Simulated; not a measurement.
The europium ion Eu4+, configuration [Xe] 4f5.

Calculated with a radial shooting solver on a logarithmic mesh with Libxc functionals: scalar-relativistic Kohn-Sham, Wu-Cohen GGA, spin-unpolarised, spherical densities, point nucleus.

Energy parts (hartree):
part                       energy
total                 -10840.0183
kinetic                11614.5493
electron-nucleus      -26312.0813
Hartree                 4096.7358
exchange-correlation    -239.2221

Orbitals (lengths in bohr, moments of r in powers of bohr; r(90%) holds 90 % of the orbital's charge):
| orbital | occ. | eigenvalue (hartree) | r(90%) | <r^2> | <r^4> |
|---|---|---|---|---|---|
| 1s | 2 | -1779.342 | 0.0403 | 0.0006793 | 1.225e-06 |
| 2s | 2 | -293.8264 | 0.147 | 0.01068 | 0.0001962 |
| 2p | 6 | -262.0203 | 0.137 | 0.008592 | 0.0001460 |
| 3s | 2 | -66.23680 | 0.366 | 0.07120 | 0.007650 |
| 3p | 6 | -56.33946 | 0.371 | 0.07133 | 0.008009 |
| 3d | 10 | -43.09564 | 0.352 | 0.06006 | 0.006428 |
| 4s | 2 | -14.71175 | 0.810 | 0.3592 | 0.1873 |
| 4p | 6 | -11.44251 | 0.867 | 0.4046 | 0.2441 |
| 4d | 10 | -6.88418 | 0.971 | 0.4855 | 0.3808 |
| 5s | 2 | -3.27761 | 1.88 | 1.940 | 5.427 |
| 5p | 6 | -2.42920 | 2.15 | 2.511 | 9.288 |
| 4f | 5 | -1.94159 | 1.37 | 0.8490 | 1.652 |

The highest occupied level is 4f at -52.833 eV. Summed over all electrons, <r^2> = 32.44 bohr^2, which gives a Langevin (diamagnetic) susceptibility term of -25.7 x 10^-6 cm^3/mol.

Run on one thread of a shared host, so times are rough (Arm Neoverse V2): 0.13 s of CPU time, 0.13 s wall, 14 iterations on 2476 mesh points.
